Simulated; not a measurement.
Nudged elastic band run: B2H2O2

input.yaml

```yaml
crystal:
  periodic: [false, false, false]
  atoms:
    - { symbol: O, position_ang: [-0.000666, -0.804173, -1.911829] }
    - { symbol: B, position_ang: [-0.195802, -0.359003, -0.654719] }
    - { symbol: B, position_ang: [0.196117, 0.358027, 0.655074] }
    - { symbol: O, position_ang: [0.000671, 0.804195, 1.911781] }
    - { symbol: H, position_ang: [0.842444, -0.643656, -2.382133] }
    - { symbol: H, position_ang: [-0.842764, 0.6446, 2.381816] }
basis:
  gaussian: { orbitals: "6-31G" }
hamiltonian:
  xc: b3lyp
  dispersion: d4
neb:
  order_check: false
  images: 7
  f_tol: 0.05
  max_iterations: 60
  final_atoms:
    - { symbol: O, position_ang: [-0.49382297, -1.10605444, -2.11282842] }
    - { symbol: B, position_ang: [0.04923208, -0.46819113, -1.15864541] }
    - { symbol: B, position_ang: [-0.51226186, -0.03364928, 0.45428374] }
    - { symbol: O, position_ang: [-0.34506961, 0.52417623, 1.60060856] }
    - { symbol: H, position_ang: [1.14971091, 0.06158508, -1.04009475] }
    - { symbol: H, position_ang: [0.15221145, 1.02212353, 2.25666628] }
  initial_path:
    images:
      - { positions_ang: [[-0.000666, -0.804173, -1.911829], [-0.195802, -0.359003, -0.654719], [0.196117, 0.358027, 0.655074], [0.000671, 0.804195, 1.911781], [0.842444, -0.643656, -2.382133], [-0.842764, 0.6446, 2.381816]] }
      - { positions_ang: [[0.02867182, -0.8973278, -1.9025951], [-0.14141251, -0.39869554, -0.67330962], [0.10727409, 0.20240997, 0.67283313], [-0.07446954, 0.70272617, 1.90017949], [0.77414338, -0.43255904, -2.25243184], [-0.69420724, 0.82343625, 2.25531395]] }
      - { positions_ang: [[0.05800965, -0.9904826, -1.89336121], [-0.08702301, -0.43838808, -0.69190024], [0.01843117, 0.04679295, 0.69059226], [-0.14961008, 0.60125733, 1.88857799], [0.70584276, -0.22146209, -2.12273069], [-0.54565048, 1.00227249, 2.12881189]] }
      - { positions_ang: [[0.08734747, -1.08363741, -1.88412731], [-0.03263352, -0.47808062, -0.71049086], [-0.07041174, -0.10882408, 0.70835139], [-0.22475063, 0.4997885, 1.87697648], [0.63754214, -0.01036513, -1.99302953], [-0.39709372, 1.18110874, 2.00230984]] }
      - { positions_ang: [[0.1166853, -1.17679221, -1.87489341], [0.02175597, -0.51777317, -0.72908149], [-0.15925466, -0.26444111, 0.72611052], [-0.29989117, 0.39831967, 1.86537497], [0.56924152, 0.20073183, -1.86332838], [-0.24853696, 1.35994498, 1.87580778]] }
      - { positions_ang: [[-0.03594177, -1.15910777, -1.93437717], [0.028625, -0.50537766, -0.83647247], [-0.24750646, -0.20674315, 0.65815383], [-0.31118578, 0.42978381, 1.79918337], [0.71435886, 0.16594514, -1.65751997], [-0.14834986, 1.27548962, 1.97102241]] }
      - { positions_ang: [[-0.18856884, -1.14142332, -1.99386092], [0.03549402, -0.49298215, -0.94386345], [-0.33575826, -0.14904519, 0.59019713], [-0.32248039, 0.46124795, 1.73299177], [0.85947621, 0.13115845, -1.45171156], [-0.04816275, 1.19103426, 2.06623703]] }
      - { positions_ang: [[-0.3411959, -1.12373888, -2.05334467], [0.04236305, -0.48058664, -1.05125443], [-0.42401006, -0.09134724, 0.52224043], [-0.333775, 0.49271209, 1.66680016], [1.00459356, 0.09637177, -1.24590316], [0.05202435, 1.1065789, 2.16145166]] }
      - { positions_ang: [[-0.49382297, -1.10605444, -2.11282842], [0.04923208, -0.46819113, -1.15864541], [-0.51226186, -0.03364928, 0.45428374], [-0.34506961, 0.52417623, 1.60060856], [1.14971091, 0.06158508, -1.04009475], [0.15221145, 1.02212353, 2.25666628]] }
```

Launched with:

```bash
$ dft run input.yaml --threads 1 --pin off --max-ram 2048MiB --backend cpu --events-out ev --progress --plain --runs-dir out
```

Output, in part (warnings, iteration lines):

```
NEB end point (image 0): max|allowed force component| = 4.747e-3 eV/Å (the criterion of neb.relax_end_points is 1.000e-2)
NEB end point (image 8): max|allowed force component| = 9.050e-3 eV/Å (the criterion of neb.relax_end_points is 1.000e-2)
NEB iter   1: max|band force component| = 4.996e1 eV/Å  barrier→ = 9.7178 eV  barrier← = 10.8027 eV  Δτ_max = 0.1899 Å  (369 SCF iters)
NEB iter   2: max|band force component| = 3.586e0 eV/Å  barrier→ = 1.7673 eV  barrier← = 2.8523 eV  Δτ_max = 0.1954 Å  (239 SCF iters)
NEB iter   3: max|band force component| = 2.655e0 eV/Å  barrier→ = 1.5391 eV  barrier← = 2.6241 eV  Δτ_max = 0.2000 Å  (238 SCF iters)
NEB iter   4: max|band force component| = 1.123e1 eV/Å  barrier→ = 2.2375 eV  barrier← = 3.3224 eV  Δτ_max = 0.0968 Å  (241 SCF iters)
NEB iter   5: max|band force component| = 6.802e0 eV/Å  barrier→ = 1.5955 eV  barrier← = 2.6805 eV  Δτ_max = 0.1995 Å  (213 SCF iters)
NEB iter   6: max|band force component| = 4.018e0 eV/Å  barrier→ = 1.2687 eV  barrier← = 2.3536 eV  Δτ_max = 0.2000 Å  (237 SCF iters)
NEB iter   7: max|band force component| = 5.965e0 eV/Å  barrier→ = 1.5082 eV  barrier← = 2.5931 eV  Δτ_max = 0.1004 Å  (231 SCF iters)
NEB iter   8: max|band force component| = 2.351e0 eV/Å  barrier→ = 1.4902 eV  barrier← = 2.5751 eV  Δτ_max = 0.1940 Å  (215 SCF iters)
NEB iter   9: max|band force component| = 2.453e0 eV/Å  barrier→ = 1.5769 eV  barrier← = 2.6618 eV  Δτ_max = 0.1018 Å  (227 SCF iters)
NEB iter  10: max|band force component| = 1.203e0 eV/Å  barrier→ = 1.5162 eV  barrier← = 2.6012 eV  Δτ_max = 0.2000 Å  (212 SCF iters)
NEB iter  11: max|band force component| = 1.597e0 eV/Å  barrier→ = 1.4585 eV  barrier← = 2.5435 eV  Δτ_max = 0.1063 Å  (230 SCF iters)
NEB iter  12: max|band force component| = 3.628e0 eV/Å  barrier→ = 1.3511 eV  barrier← = 2.4361 eV  Δτ_max = 0.0498 Å  (223 SCF iters)
NEB iter  13: max|band force component| = 2.048e0 eV/Å  barrier→ = 1.2135 eV  barrier← = 2.2984 eV  Δτ_max = 0.1011 Å  (213 SCF iters)
NEB iter  14: max|band force component| = 1.410e0 eV/Å  barrier→ = 1.2113 eV  barrier← = 2.2963 eV  Δτ_max = 0.1005 Å  (216 SCF iters)
NEB iter  15: max|band force component| = 8.112e-1 eV/Å  barrier→ = 1.2587 eV  barrier← = 2.3436 eV  Δτ_max = 0.2000 Å  (209 SCF iters)
NEB iter  16: max|band force component| = 1.307e0 eV/Å  barrier→ = 1.3202 eV  barrier← = 2.4052 eV  Δτ_max = 0.0976 Å  (224 SCF iters)
NEB iter  17: max|band force component| = 1.015e0 eV/Å  barrier→ = 1.3090 eV  barrier← = 2.3939 eV  Δτ_max = 0.0969 Å  (212 SCF iters)
NEB iter  18: max|band force component| = 8.688e-1 eV/Å  barrier→ = 1.4331 eV  barrier← = 2.5181 eV  Δτ_max = 0.1001 Å  (215 SCF iters)
NEB iter  19: max|band force component| = 9.948e-1 eV/Å  barrier→ = 1.6114 eV  barrier← = 2.6964 eV  Δτ_max = 0.0500 Å  (208 SCF iters)
NEB iter  20: max|band force component| = 7.177e-1 eV/Å  barrier→ = 1.7300 eV  barrier← = 2.8149 eV  Δτ_max = 0.1009 Å  (212 SCF iters)
NEB iter  21: max|band force component| = 8.997e-1 eV/Å  barrier→ = 1.9619 eV  barrier← = 3.0468 eV  Δτ_max = 0.0990 Å  (217 SCF iters)
NEB iter  22: max|band force component| = 1.048e0 eV/Å  barrier→ = 2.1190 eV  barrier← = 3.2040 eV  Δτ_max = 0.0512 Å  (218 SCF iters)
NEB iter  23: max|band force component| = 8.161e-1 eV/Å  barrier→ = 2.1836 eV  barrier← = 3.2686 eV  Δτ_max = 0.0501 Å  (211 SCF iters)
NEB iter  24: max|band force component| = 8.215e-1 eV/Å  barrier→ = 2.2777 eV  barrier← = 3.3626 eV  Δτ_max = 0.1018 Å  (215 SCF iters)
NEB iter  25: max|band force component| = 9.656e-1 eV/Å  barrier→ = 2.5119 eV  barrier← = 3.5969 eV  Δτ_max = 0.1950 Å  (217 SCF iters)
NEB iter  26: max|band force component| = 1.593e0 eV/Å  barrier→ = 3.0771 eV  barrier← = 4.1621 eV  Δτ_max = 0.2000 Å  (227 SCF iters)
NEB iter  27: max|band force component| = 1.478e0 eV/Å  barrier→ = 3.5529 eV  barrier← = 4.6379 eV  Δτ_max = 0.2000 Å  (230 SCF iters)
NEB iter  28: max|band force component| = 3.281e0 eV/Å  barrier→ = 4.1445 eV  barrier← = 5.2295 eV  Δτ_max = 0.0974 Å  (234 SCF iters)
NEB iter  29: max|band force component| = 2.744e0 eV/Å  barrier→ = 3.5705 eV  barrier← = 4.6554 eV  Δτ_max = 0.0990 Å  (216 SCF iters)
NEB iter  30: max|band force component| = 2.619e0 eV/Å  barrier→ = 3.3824 eV  barrier← = 4.4673 eV  Δτ_max = 0.1733 Å  (213 SCF iters)
NEB iter  31: max|band force component| = 3.805e0 eV/Å  barrier→ = 2.9228 eV  barrier← = 4.0078 eV  Δτ_max = 0.0866 Å  (213 SCF iters)
NEB iter  32: max|band force component| = 2.294e0 eV/Å  barrier→ = 2.5453 eV  barrier← = 3.6303 eV  Δτ_max = 0.1778 Å  (206 SCF iters)
NEB iter  33: max|band force component| = 1.897e0 eV/Å  barrier→ = 2.5399 eV  barrier← = 3.6248 eV  Δτ_max = 0.2000 Å  (216 SCF iters)
NEB iter  34: max|band force component| = 1.579e0 eV/Å  barrier→ = 2.9477 eV  barrier← = 4.0326 eV  Δτ_max = 0.2000 Å  (228 SCF iters)
NEB iter  35: max|band force component| = 2.380e0 eV/Å  barrier→ = 3.2453 eV  barrier← = 4.3302 eV  Δτ_max = 0.1012 Å  (242 SCF iters)
NEB iter  36: max|band force component| = 1.146e0 eV/Å  barrier→ = 3.4441 eV  barrier← = 4.5291 eV  Δτ_max = 0.2000 Å  (228 SCF iters)
NEB iter  37: max|band force component| = 4.254e0 eV/Å  barrier→ = 3.8620 eV  barrier← = 4.9470 eV  Δτ_max = 0.1027 Å  (249 SCF iters)
NEB iter  38: max|band force component| = 3.404e0 eV/Å  barrier→ = 3.2262 eV  barrier← = 4.3111 eV  Δτ_max = 0.0991 Å  (214 SCF iters)
NEB iter  39: max|band force component| = 2.146e0 eV/Å  barrier→ = 2.7903 eV  barrier← = 3.8753 eV  Δτ_max = 0.2000 Å  (215 SCF iters)
NEB iter  40: max|band force component| = 4.148e0 eV/Å  barrier→ = 2.4196 eV  barrier← = 3.5046 eV  Δτ_max = 0.1001 Å  (219 SCF iters)
NEB iter  41: max|band force component| = 3.135e0 eV/Å  barrier→ = 2.0755 eV  barrier← = 3.1605 eV  Δτ_max = 0.1037 Å  (201 SCF iters)
NEB iter  42: max|band force component| = 2.234e0 eV/Å  barrier→ = 1.7526 eV  barrier← = 2.8375 eV  Δτ_max = 0.1008 Å  (203 SCF iters)
NEB iter  43: max|band force component| = 1.850e0 eV/Å  barrier→ = 1.5809 eV  barrier← = 2.6658 eV  Δτ_max = 0.1017 Å  (198 SCF iters)
NEB iter  44: max|band force component| = 1.405e0 eV/Å  barrier→ = 1.5094 eV  barrier← = 2.5944 eV  Δτ_max = 0.1015 Å  (197 SCF iters)
NEB iter  45: max|band force component| = 9.457e-1 eV/Å  barrier→ = 1.4860 eV  barrier← = 2.5710 eV  Δτ_max = 0.1012 Å  (193 SCF iters)
NEB iter  46: max|band force component| = 1.552e0 eV/Å  barrier→ = 1.4877 eV  barrier← = 2.5727 eV  Δτ_max = 0.0504 Å  (196 SCF iters)
NEB iter  47: max|band force component| = 1.141e0 eV/Å  barrier→ = 1.4854 eV  barrier← = 2.5704 eV  Δτ_max = 0.0509 Å  (191 SCF iters)
NEB iter  48: max|band force component| = 1.058e0 eV/Å  barrier→ = 1.4776 eV  barrier← = 2.5625 eV  Δτ_max = 0.0959 Å  (187 SCF iters)
NEB iter  49: max|band force component| = 1.139e0 eV/Å  barrier→ = 1.4675 eV  barrier← = 2.5525 eV  Δτ_max = 0.2000 Å  (190 SCF iters)
NEB iter  50: max|band force component| = 1.283e0 eV/Å  barrier→ = 1.4662 eV  barrier← = 2.5511 eV  Δτ_max = 0.1030 Å  (197 SCF iters)
NEB iter  51: max|band force component| = 9.997e-1 eV/Å  barrier→ = 1.4696 eV  barrier← = 2.5546 eV  Δτ_max = 0.1019 Å  (191 SCF iters)
NEB iter  52: max|band force component| = 1.119e0 eV/Å  barrier→ = 1.4760 eV  barrier← = 2.5610 eV  Δτ_max = 0.1977 Å  (194 SCF iters)
NEB iter  53: max|band force component| = 6.381e0 eV/Å  barrier→ = 2.2598 eV  barrier← = 3.3448 eV  Δτ_max = 0.1011 Å  (202 SCF iters)
NEB iter  54: max|band force component| = 2.813e0 eV/Å  barrier→ = 1.5458 eV  barrier← = 2.6308 eV  Δτ_max = 0.2000 Å  (193 SCF iters)
NEB iter  55: max|band force component| = 2.221e0 eV/Å  barrier→ = 1.6090 eV  barrier← = 2.6939 eV  Δτ_max = 0.1997 Å  (210 SCF iters)
NEB iter  56: max|band force component| = 1.531e0 eV/Å  barrier→ = 1.6238 eV  barrier← = 2.7087 eV  Δτ_max = 0.2000 Å  (211 SCF iters)
NEB iter  57: max|band force component| = 1.183e0 eV/Å  barrier→ = 1.5952 eV  barrier← = 2.6802 eV  Δτ_max = 0.1982 Å  (211 SCF iters)
NEB iter  58: max|band force component| = 1.552e0 eV/Å  barrier→ = 1.5718 eV  barrier← = 2.6568 eV  Δτ_max = 0.1027 Å  (215 SCF iters)
NEB iter  59: max|band force component| = 1.274e0 eV/Å  barrier→ = 1.5322 eV  barrier← = 2.6171 eV  Δτ_max = 0.1008 Å  (192 SCF iters)
NEB iter  60: max|band force component| = 1.363e0 eV/Å  barrier→ = 1.4558 eV  barrier← = 2.5407 eV  Δτ_max = 0.1011 Å  (189 SCF iters)
Error: NEB band did not converge after 60 iterations: max|band force component| = 1.36e0 eV/Å (threshold 5.0e-2); raise `neb.max_iterations` in a new run, which can start from the last band evaluated (`neb.initial_path`, with `crystal.atoms` and `neb.final_atoms` set to its first and last images), …
```

It did not converge within its limit. The band didn't meet its force threshold, so its energies are provisional: the largest band force was still 1.36 eV/Å, and over the last iterations the top moved between 1.46 and 1.57 eV. Neighbouring images lie up to 1.9 Å apart, so the band is torn or far too coarse. The orbitals stay closed-shell, which can raise the energy where a bond breaks towards radicals; this wasn't checked here. Limits of this set-up: no polarisation functions.

Final band (atoms are numbered from 1 in the order of the input):

```csv
image,path coordinate (Å),energy (eV),O1–H5 (Å),B2–H5 (Å)
0,0.00,0.00,0.98,2.04
1,1.20,0.58,0.98,2.00
2,2.40,1.20,0.97,2.05
3,3.59,1.46,0.98,2.04
4,4.94,1.29,0.97,2.16
5,6.33,1.24,0.96,2.17
6,7.88,1.44,0.99,2.05
7,9.77,-1.00,2.38,1.15
8,11.65,-1.08,2.28,1.23
```

The run took 7.8 min on 1 thread of Arm Neoverse V1, with other jobs on the host, peak memory 0.09 GiB.
